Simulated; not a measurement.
Values are calculated unless marked as measured or tabulated.
Q: Ionisation of the polonium ion Po3+, [Hg] 6p1, to [Hg] as the strength of local exchange is varied. Code: a radial shooting solver on a logarithmic mesh with Libxc functionals. Model: scalar-relativistic Kohn-Sham, Slater X-alpha exchange (alpha = 2/3 is LDA exchange), no correlation, spin-polarised, spherical densities, finite nucleus; open shells are filled with parallel spins first (spin-orbit coupling, left out, can overturn this in heavy ions); Fermi nuclear charge, rms radius 5.5628 fm.

alpha  E(Po3+) (hartree)  exchange (hartree)  IE (eV)  -e of the level emptied (eV)  <r> of it (bohr)
0.667        -22163.3305           -381.6130   34.038                   29.649 (6p)             2.376
0.67         -22165.0581           -383.3595   34.076                   29.688 (6p)             2.374
0.784        -22230.8051           -449.9223   35.532                   31.162 (6p)             2.327
0.865        -22277.6389           -497.4523   36.585                   32.231 (6p)             2.295
1.031        -22373.9276           -595.4702   38.789                   34.475 (6p)             2.233
x            -22163.9064           -382.1951   34.051                   29.662 (6p)             2.375

Which alpha was used in the last row?

A: alpha = 0.668. NIST Atomic Spectra Database: 36 +/- 1.7 eV (theoretical). The Delta-SCF value meets it near alpha = 0.82. Open shells are spherical and high-spin; term and fine-structure splittings are not resolved. Spin-orbit splitting is averaged out at the scalar-relativistic level.

Time and hardware: 12 timed runs behind this took 0.34 to 0.39 s of wall time each (median 0.35 s), on one thread (processor not recorded).
